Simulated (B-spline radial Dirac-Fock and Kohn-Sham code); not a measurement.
The P-like isoelectronic sequence (15 electrons), Z = 76 to 85

Calculated with a radial B-spline solver, using ΔSCF Dirac-Fock with Breit, self-energy and vacuum polarisation, finite nucleus, configuration average. Binding energies in eV, tabulated ground configurations ([Ne] 3s2 3p3 throughout). No correlation.

| ion | 1s | 2s | 3s | outermost level | NIST ionisation energy |
| --- | --- | --- | --- | --- | --- |
| Os⁶¹⁺ | 78890.5 | 17758.9 | 7098.4 | 6641.0 (3p) | 6503 ± 12 |
| Ir⁶²⁺ | 81267.0 | 18340.6 | 7334.7 | 6855.6 (3p) | 6708 ± 15 |
| Pt⁶³⁺ | 83688.9 | 18934.8 | 7575.8 | 7074.1 (3p) | 6918 ± 19 |
| Au⁶⁴⁺ | 86157.7 | 19541.8 | 7821.8 | 7296.5 (3p) | 7130 ± 24 |
| Hg⁶⁵⁺ | 88673.7 | 20161.8 | 8072.9 | 7522.8 (3p) | 7350 ± 30 |
| Tl⁶⁶⁺ | 91238.2 | 20795.2 | 8329.0 | 7753.1 (3p) | 7570 ± 40 |
| Pb⁶⁷⁺ | 93851.6 | 21442.1 | 8590.3 | 7987.3 (3p) | 7790 ± 40 |
| Bi⁶⁸⁺ | ? | ? | ? | ? | ? |
| Po⁶⁹⁺ | 99229.4 | 22777.9 | 9128.9 | 8467.9 (3p) | 8240 ± 50 |
| At⁷⁰⁺ | 101997.1 | 23467.6 | 9406.3 | 8714.3 (3p) | 8480 ± 60 |

Question: Fill in the row of Bi⁶⁸⁺.

Answer: 1s 96515.2, 2s 22102.9, 3s 8856.9, outermost 8225.6 (3p), NIST 8010 ± 50 eV.

NIST's values are for the lowest levels; a dash marks a value that is missing or belongs to another shell. Their kind here: theoretical. Where a p, d or f shell is open in either ion the computed value averages over both j values and all terms, while the table refers to the lowest levels; that difference holds spin-orbit splitting (largest in heavy or highly charged ions), term energies where several electrons share open shells, and correlation, and it can reach 10 % or more.
